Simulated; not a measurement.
Isolated molecules relaxed with PBE0-D4/def2-TZVP; ΔE leaves out vibrations. CCSD(T)/CBS adds triple-zeta CCSD(T) − MP2 to the extrapolated MP2 energy (def2 sets, frozen cores). This one scheme is used for every species. Functionals use def2-TZVPP. B3LYP here is the variant with VWN-RPA as its local correlation; programs differ in this. Triplets are unrestricted, without spin–orbit coupling. One conformer a species, not always the lowest.

`C[SiH2]SC#N` → `[CH2]` (triplet) + `N#CS[SiH3]`  (formal loss of a carbene)

`C[SiH2]SC#N`:

```xyz
10

C     0.387    1.278   -0.066
Si   -0.858   -0.004   -0.558
S     0.085   -1.965   -0.729
C     0.699   -1.989    0.836
N     1.130   -2.008    1.909
H    -0.100    2.252    0.028
H     0.832    1.021    0.899
H     1.184    1.355   -0.808
H    -1.393    0.183   -1.930
H    -1.966   -0.122    0.419
```

`[CH2]` (triplet):

Cartesian coordinates in Å:
```
C -0.141 0.050 -0.232
H -0.276 -0.959 0.124
H 0.417 0.909 0.108
```

`N#CS[SiH3]`:

Cartesian coordinates in Å:
```
N -0.688 0.602 -2.601
C -0.875 -0.003 -1.635
S -1.171 -0.899 -0.242
Si 0.446 -0.041 0.926
H 0.227 1.415 1.065
H 0.325 -0.742 2.225
H 1.735 -0.333 0.262
```

```tsv
level	ΔE (kJ/mol)	difference from CCSD(T)/CBS
PBE-D4	496.3	7.0
r2SCAN-D4	469.9	-19.4
PBE0-D4	488.1	-1.2
B3LYP-D4	481.4	-7.9
ωB97X-V	498.3	9.0
ωB97M-V	493.2	3.9
B2PLYP	478.1	-11.2
PBE	488.8	-0.5
r2SCAN	467.9	-21.4
PBE0	481.5	-7.8
B3LYP	469.6	-19.7
HF/def2-TZVPP	335.3	-154.0
MP2/def2-TZVPP	492.1	2.8
SCS-MP2/def2-TZVPP	488.6	-0.7
CCSD/def2-TZVPP	464.2	-25.1
CCSD(T)/def2-TZVPP	476.1	-13.2
HF/def2-QZVPP	335.5	-153.8
MP2/def2-QZVPP	499.7	10.4
SCS-MP2/def2-QZVPP	497.6	8.3
HF/CBS(def2)	335.5	-153.8
MP2/CBS(def2)	505.3	16.0
CCSD/CBS(def2)	477.4	-11.9
CCSD(T)/CBS	489.3	0
```

Largest T1 diagnostic among the species: 0.014.

The D4 term adds +11.8 kJ/mol with B3LYP and +6.5 kJ/mol with PBE0; it sums over pairs of atoms, weighted by their polarisabilities, and B3LYP, whose exchange is more repulsive, gets the larger term. In def2-TZVPP, CCSD(T) changes the Hartree–Fock value by +140.8 kJ/mol (the triples alone add +11.9 kJ/mol) and MP2 changes it by +156.8 kJ/mol. From PBE to PBE0 (25 % exact exchange), in def2-TZVPP and without D4, ΔE moves by −7.3 kJ/mol.

CCSD(T)/CBS has its own doubt, a few kJ/mol and more with outer-core shells, so smaller differences from it don't rank the levels.

Wall times of runs on species here (3 to 10 atoms): PBE-D4/def2-TZVPP single point (3 runs), 0.5 to 2.1 s each on 2 to 4 threads; B97M-V/def2-TZVPP single point (2 runs), 1.1 to 4.2 s each on 2 threads; B3LYP-D4/def2-TZVPP single point (3 runs), 0.66 to 4.2 s each on 2 to 4 threads; wB97M-V/def2-TZVPP single point (3 runs), 1.6 to 9 s each on 2 to 4 threads; PBE0-D4/def2-TZVP relaxation (3 runs), 2.4 to 20 s each on 2 to 4 threads; PBE0-D4/def2-TZVP vibrational analysis (2 runs), 1.9 to 98 s each on 2 threads. They ran on various AMD EPYC, Arm Neoverse and Intel Xeon processors. The hosts were shared, so the times are rough. The program was a development build.
